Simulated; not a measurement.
Reactions of CH$_{10}$Si$_{3}$, SMILES `C[SiH2][SiH2][SiH3]`.

Computed with an electronic-structure code on PBE0-D4/def2-TZVP structures; ΔE is electronic, products minus reactants. CCSD(T)/CBS adds triple-zeta CCSD(T) − MP2 to the extrapolated MP2 energy (def2 sets, frozen cores). This one scheme is used for every species. DFT in def2-TZVPP. Triplets are unrestricted, without spin–orbit coupling. For Se outer-core shells are correlated without core-valence functions, which leaves a few kJ/mol of doubt a bond. Scalar relativity is left out up to krypton. Each species was taken in one conformer, which may not be the lowest.

```tsv
reaction	B2PLYP (kcal/mol)	PBE0-D4 (kcal/mol)
`C[SiH2][SiH2][SiH3]` + `C=C(F)C(F)F` → `C[SiH2][SiH2][SiH2]F` + `C=CC(F)F`	-47.3	-44.0
`C[SiH2][SiH2][SiH3]` + `CC[SeH]` → `CC[Se][SiH2]C` + `[SiH3][SiH3]`	-13.8	-12.1
`C[SiH2][SiH2][SiH3]` + H₂O → `C[SiH2][SiH2]O` + SiH₄	-18.3	-12.4
`C[SiH2][SiH2][SiH3]` + `[CH2]1[NH][AlH]1` → `[SiH3][SiH2][N]1[CH2][AlH]1` + `C[SiH3]`	-15.5	-11.3
`C[SiH2][SiH2][SiH3]` + `OCO` → `C[SiH2]OCO` + `[SiH3][SiH3]`	-21.6	-16.0
`C[SiH2][SiH2][SiH3]` → `[SiH3]C([SiH3])[SiH3]`	-0.3	3.2
`C[SiH2][SiH2][SiH3]` → `[CH2]` (triplet) + `[SiH3][SiH2][SiH3]`	111.0	113.0
`C[SiH2][SiH2][SiH3]` + `O[SiH2]O` → `C[SiH2]O[SiH2]O` + `[SiH3][SiH3]`	-26.2	-21.0
`C[SiH2][SiH2][SiH3]` + H₂O → `O[SiH2][SiH2][SiH3]` + CH₄	-22.0	-18.8
`C[SiH2][SiH2][SiH3]` + BH₃ → `B[SiH2][SiH2][SiH3]` + CH₄	0.0	-2.3
```

Give the CCSD(T)/CBS values in the same order. (An estimate is asked.)

The program gave: -48.5, -14.2, -15.4, -14.6, -20.1, -1.4, 113.5, -25.0, -19.8, -0.3 kcal/mol.

Largest T1 diagnostic: 0.015, for `[CH2]1[NH][AlH]1`.

Wall-clock times of runs on species here (3 to 15 atoms): PBE0-D4/def2-TZVPP single point (24 runs), 0.2 to 8.5 s each on 2 to 4 threads, plus one NVIDIA H100 GPU for 2 of the runs; PBE0-D4/def2-TZVP vibrational analysis (18 runs), 0.8 s to 3.7 min each on 2 to 4 threads. They ran on various AMD EPYC, Arm Neoverse and Intel Xeon processors (where recorded). Some hosts and some GPUs were shared, and the program was a development build.
